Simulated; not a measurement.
Reactions of C$_{2}$H$_{7}$NSi, SMILES `CC[Si]N`.

Isolated molecules relaxed with PBE0-D4/def2-TZVP; ΔE leaves out vibrations. CBS: MP2 limit from def2 TZ/QZ plus the TZ coupled-cluster correction, frozen cores. This one scheme is used for every species. Double bonds are as drawn, so ΔE can hold a change between cis and trans. Functionals use def2-TZVPP. Triplets are unrestricted, without spin–orbit coupling. Each species was taken in one conformer, which may not be the lowest. Close contacts that the SMILES don't draw, and that count in the energies: Si···N 2.31 Å in `C1NC[SiH2]1`.

```
                                         reaction  PBE-D4 (kJ/mol)  HF/CBS(def2) (kJ/mol)  CCSD(T)/CBS(def2) (kJ/mol)
                  `CC[Si]N` → `N[SiH]` + ethylene              149                    102                         138
         `CC[Si]N` → `[CH2]` (triplet) + `C[Si]N`              432                    274                         425
              `CC[Si]N` + NH₃ → `N[Si]N` + ethane             -100                   -126                        -104
               `CC[Si]N` + HCl → `CC[Si]Cl` + NH₃              -23                    -23                         -20
`CC[Si]N` + `CO/C=C/F` → `CO/C(C)=C\F` + `C[Si]N`              -27                    -33                         -29
                         `CC[Si]N` → `C=C[SiH2]N`               -3                    -48                         -20
                        `CC[Si]N` → `CN1C[SiH2]1`              122                    128                         132
              `CC[Si]N` + H–F → `N[Si]F` + ethane             -178                   -218                        -183
                        `CC[Si]N` → `C1NC[SiH2]1`              112                    114                         119
             `CC[Si]N` + HCl → `N[Si]Cl` + ethane             -150                   -169                        -150
```

Largest T1 diagnostic: 0.015, for `N[SiH]`.

Wall-clock times of runs on species here (2 to 13 atoms): PBE0-D4/def2-TZVPP single point (18 runs), 0.15 to 6.5 s each; PBE-D4/def2-TZVPP single point (18 runs), 0.2 to 6 s each; CCSD(T)/def2-TZVPP single point (18 runs), 0.25 s to 7 min each; PBE0-D4/def2-TZVP relaxation (18 runs), 0.65 s to 1.8 min each; PBE0-D4/def2-TZVP vibrational analysis (16 runs), 1.2 s to 5.3 min each. They ran on 2 to 4 threads of various AMD EPYC, Arm Neoverse and Intel Xeon processors (where recorded). Some hosts were shared with other jobs. The program was a development build.
